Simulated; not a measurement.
The gradient vanishes at this geometry of [GeCl2]+ (point group C2v).

```xyz
3

Ge     0.0245     0.0120     1.1300
Cl     0.8938     1.0599    -0.5959
Cl    -0.9183    -1.0719    -0.5341
```
Charge +1, spin multiplicity 4.

Problem. Is this stationary point a minimum or a saddle point for PBE0/def2-TZVP, unrestricted? Give the evidence from the Hessian.

Solution. Minimum. Modes (cm⁻¹): 153, 325, 390. At this level the state lies 93.8 kcal/mol above the end found at multiplicity 2. At this point <S²> = 3.76.
